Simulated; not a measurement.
Values are calculated unless marked as measured or tabulated.
The cerium ion Ce3+, 55 electrons, occupied as [Xe] 4f1 (the NIST ground configuration). Level of theory: scalar-relativistic Kohn-Sham, exchange-only B88, spin-polarised, spherical densities, point nucleus; open shells are filled with parallel spins first (spin-orbit coupling, left out, can overturn this in heavy ions) (a radial shooting solver on a logarithmic mesh with Libxc functionals).

Local quantities along the radius. ELF = 1/(1 + alpha^2) is the electron localisation function; alpha = (tau - tau_W)/tau_unif compares the Pauli kinetic energy density with that of the uniform gas (summed over spins); r v_xc is r times the local exchange-correlation potential of spin up (hartree bohr); -r V(r) is the screened charge that the Kohn-Sham potential of spin up presents (atomic units). tau is taken from the large components.

r (bohr),ELF,alpha,r v_xc,-r V(r)
0.001145,0.999,0.02391,-0.1156,57.69
0.001312,0.999,0.02413,-0.1227,57.64
0.001515,0.999,0.02454,-0.1315,57.57
0.001736,0.999,0.02511,-0.1411,57.50
0.001989,0.999,0.02588,-0.1522,57.42
0.002297,0.999,0.02698,-0.1655,57.32
0.002632,0.999,0.02832,-0.1796,57.22
0.003015,0.999,0.03003,-0.1954,57.09
0.003482,0.999,0.03236,-0.2140,56.95
0.003989,0.999,0.03518,-0.2333,56.78
0.004607,0.998,0.03902,-0.2556,56.59
0.005278,0.998,0.04374,-0.2783,56.38
0.006047,0.998,0.04991,-0.3025,56.14
0.006984,0.997,0.05863,-0.3295,55.85
0.008001,0.995,0.06984,-0.3560,55.54
0.009167,0.993,0.08525,-0.3830,55.19
0.01059,0.988,0.1084,-0.4113,54.77
0.01213,0.981,0.1403,-0.4373,54.33
0.01401,0.965,0.1906,-0.4629,53.80
0.01605,0.935,0.2626,-0.4845,53.23
0.01839,0.879,0.3717,-0.5030,52.61
0.02123,0.770,0.5464,-0.5187,51.87
0.02433,0.621,0.7816,-0.5304,51.10
0.0281,0.458,1.089,-0.5410,50.19
0.03219,0.354,1.350,-0.5524,49.24
0.03688,0.323,1.449,-0.5718,48.20
0.04259,0.368,1.311,-0.6128,47.01
0.04879,0.474,1.053,-0.6741,45.80
0.0559,0.603,0.8106,-0.7444,44.48
0.06456,0.707,0.6442,-0.8118,42.97
0.07397,0.747,0.5820,-0.8596,41.43
0.08542,0.722,0.6200,-0.8888,39.68
0.09787,0.624,0.7762,-0.8961,37.93
0.1121,0.470,1.063,-0.8900,36.09
0.1295,0.347,1.373,-0.8864,34.04
0.1484,0.347,1.372,-0.9186,32.05
0.17,0.465,1.073,-1.008,30.05
0.1963,0.636,0.7571,-1.116,27.90
0.2249,0.737,0.5970,-1.179,25.84
0.2597,0.751,0.5755,-1.184,23.68
0.2976,0.648,0.7375,-1.130,21.68
0.3409,0.395,1.238,-1.039,19.71
0.3937,0.206,1.965,-0.9493,17.67
0.4511,0.267,1.658,-0.9746,15.85
0.5209,0.551,0.9022,-1.150,14.08
0.5968,0.732,0.6050,-1.248,12.43
0.6838,0.754,0.5714,-1.256,10.86
0.7897,0.654,0.7270,-1.193,9.376
0.9047,0.458,1.087,-1.096,8.155
1.036,0.296,1.542,-1.007,7.111
1.197,0.303,1.516,-0.9679,6.204
1.371,0.489,1.023,-0.9912,5.531
1.584,0.706,0.6447,-0.9982,4.946
1.815,0.787,0.5205,-0.9481,4.487
2.079,0.770,0.5468,-0.8495,4.121
2.401,0.655,0.7265,-0.7127,3.826
2.751,0.438,1.133,-0.5775,3.619
3.151,0.190,2.066,-0.4577,3.471
3.64,0.044,4.676,-0.3563,3.359
4.17,0.007,12.29,-0.2803,3.281
4.816,0.001,43.73,-0.2150,3.215
5.517,0.000,190.0,-0.1663,3.166

On this mesh the ELF has minima near r = 0.037, 0.13, 0.39, 1.0 bohr, which separate the shells, and maxima near 0.074 (0.75), 0.26 (0.75), 0.68 (0.75), 1.8 (0.79).

Timing: the run behind this took 0.24 s on one thread (processor not recorded).
